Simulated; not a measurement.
The numbers below are computed, except where a source is named.
Problem. Mt, 109 electrons, occupied as [Hg] 5f14 6p5 6d7 7s2 6f1 (a chosen configuration; the ground configuration is not known). Level of theory: Dirac Kohn-Sham, PBEsol, spin-unpolarised, spherical densities, finite nucleus; open shells fill j = l - 1/2 first; Fermi nuclear charge, rms radius 6.02 fm (estimated from 0.836 A^(1/3) + 0.57 fm) (a radial shooting solver on a logarithmic mesh with Libxc functionals). Some entries of the table are withheld. Estimate them.

| orbital | occ. | eigenvalue (hartree) | r(max) (bohr) |
|---|---|---|---|
| 1s1/2 | 2 | -6531.775 | 0.005679 |
| 2s1/2 | 2 | -1309.626 | 0.03652 |
| 2p1/2 | 2 | -1274.693 | 0.02425 |
| 2p3/2 | 4 | -933.2497 | 0.03572 |
| 3s1/2 | 2 | -348.1863 | 0.1047 |
| 3p1/2 | 2 | -331.1523 | 0.09547 |
| 3p3/2 | 4 | -249.1371 | 0.1178 |
| 3d3/2 | 4 | -222.2945 | 0.08923 |
| 3d5/2 | 6 | -207.7888 | 0.09477 |
| 4s1/2 | 2 | -97.91268 | 0.2319 |
| 4p1/2 | 2 | -89.64672 | 0.2262 |
| 4p3/2 | 4 | -66.54512 | 0.2673 |
| 4d3/2 | 4 | -53.60877 | 0.2534 |
| 4d5/2 | 6 | -49.76811 | 0.2641 |
| 4f5/2 | 6 | -32.75448 | (1) |
| 4f7/2 | 8 | -31.63784 | (2) |
| 5s1/2 | 2 | -24.78326 | 0.4639 |
| 5p1/2 | 2 | -21.14949 | 0.4691 |
| 5p3/2 | 4 | -14.68361 | 0.5476 |
| 5d3/2 | 4 | -9.37668 | 0.5690 |
| 5d5/2 | 6 | -8.44716 | 0.5918 |
| 6s1/2 | 2 | -4.45411 | 0.9338 |
| 6p1/2 | 2 | -3.20512 | 0.9865 |
| 5f5/2 | 6 | -2.28987 | 0.6492 |
| 5f7/2 | 8 | -2.10842 | 0.6625 |
| 6p3/2 | 3 | -1.95554 | 1.185 |
| 6d3/2 | 4 | -0.57776 | (3) |
| 7s1/2 | 2 | -0.54948 | 2.196 |
| 6d5/2 | 3 | -0.48481 | (4) |
| 7p1/2 | 0 | -0.30101 | 2.581 |
| 7p3/2 | 0 | -0.18598 | 3.271 |
| 7d3/2 | 0 | (5) | 8.049 |
| 7d5/2 | 0 | (6) | 8.682 |
| 6f5/2 | 1 | -0.01570 | 16.73 |
| 6f7/2 | 0 | -0.01570 | 16.73 |

Solution. 
(1) 4f5/2 r(max) (bohr): 0.2168
(2) 4f7/2 r(max) (bohr): 0.2214
(3) 6d3/2 r(max) (bohr): 1.458
(4) 6d5/2 r(max) (bohr): 1.548
(5) 7d3/2 eigenvalue (hartree): -0.04067
(6) 7d5/2 eigenvalue (hartree): -0.03909

Timing: the run behind this took 0.33 s of wall time on one thread (processor not recorded).
